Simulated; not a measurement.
Reactions of `[SiH3][SiH2][BH][GeH3]`.

Gas-phase electronic energies from the program, PBE0-D4/def2-TZVP geometries. CBS: MP2 limit from def2 TZ/QZ plus the TZ coupled-cluster correction, frozen cores. This one scheme is used for every species. Functionals use def2-TZVPP. For Ge outer-core shells are correlated without core-valence functions, which leaves a few kJ/mol of doubt a bond. Scalar relativity is left out up to krypton. Each species was taken in one conformer, which may not be the lowest. Close contacts that the SMILES don't draw, and that count in the energies: S···B 2.18 Å in `[SiH3][SiH2]BC=S`.

```tsv
reaction	CCSD(T)/CBS(def2) (eV)
`[SiH3][SiH2][BH][GeH3]` + CH₃SH → `CS[BH][GeH3]` + `[SiH3][SiH3]`	-1.25
`[SiH3][SiH2][BH][GeH3]` + H₂O → `O[BH][GeH3]` + `[SiH3][SiH3]`	-1.44
`[SiH3][SiH2][BH][GeH3]` + `CC(=O)O` → `CC(=O)[O][GeH3]` + `B[SiH2][SiH3]`	-0.28
`[SiH3][SiH2][BH][GeH3]` + `C[O][AlH2]` → `[AlH2][BH][GeH3]` + `CO[SiH2][SiH3]`	0.77
`[SiH3][SiH2][BH][GeH3]` + `BN(CC)[SiH2]Cl` → `BN([SiH2][SiH3])[SiH2]Cl` + `CC[BH][GeH3]`	-1.11
`[SiH3][SiH2][BH][GeH3]` + NH₃ → `N[BH][GeH3]` + `[SiH3][SiH3]`	?
`[SiH3][SiH2][BH][GeH3]` + `S=CS` → `[SH][GeH3]` + `[SiH3][SiH2]BC=S`	?
`[SiH3][SiH2][BH][GeH3]` + H–F → `FB[SiH2][SiH3]` + GeH₄	-1.32
`[SiH3][SiH2][BH][GeH3]` + `[SiH3]CS` → `S[CH2][GeH3]` + `[SiH3]B[SiH2][SiH3]`	0.23
`[SiH3][SiH2][BH][GeH3]` + `C[SiH2]N[SiH3]` → `[SiH3]B[SiH2][SiH3]` + `C[SiH2][NH][GeH3]`	?
```

(1) Fill in the missing values. (Best estimate.)

Largest T1 diagnostic: 0.020, for `[SiH3][SiH2]BC=S`.

Results:

(1) The calculation gave: `[SiH3][SiH2][BH][GeH3]` + NH₃ → `N[BH][GeH3]` + `[SiH3][SiH3]`: -1.55 eV; `[SiH3][SiH2][BH][GeH3]` + `S=CS` → `[SH][GeH3]` + `[SiH3][SiH2]BC=S`: -0.91 eV; `[SiH3][SiH2][BH][GeH3]` + `C[SiH2]N[SiH3]` → `[SiH3]B[SiH2][SiH3]` + `C[SiH2][NH][GeH3]`: +0.60 eV.

Wall times of runs on species here (2 to 15 atoms): PBE0-D4/def2-TZVPP single point (28 runs), 0.15 to 6.5 s each on 2 to 4 threads, plus one NVIDIA H100 GPU for 2 of the runs; PBE0-D4/def2-TZVP vibrational analysis (21 runs), 0.8 s to 3.2 min each on 2 to 4 threads. They ran on various AMD EPYC, Arm Neoverse and Intel Xeon processors (where recorded). Some hosts and some GPUs were shared, so the times are rough. The program was a development build.
